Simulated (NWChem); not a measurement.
```tsv
	SMILES	formula	geometry optimised at
A	COC=C=CF	C4H5FO	PBE0/def2-SVP
B	[OH][Ga]([PH2])[PH2]	GaP2H5O	PBE0/def2-SVP
C	[AlH2][AsH2]	AlAsH4	PBE0/def2-SVP
D	CC(=O)[SiH](F)F	C2H4F2OSi	PBE0/def2-SVP
```

Task: Rank by dipole moment, lowest first, as NWChem gives it at B3LYP/6-31G*. Flexible species stand in one conformer each, which need not be the lowest.

Result: C (0.65 D), D (1.16 D), A (1.45 D), B (1.94 D)
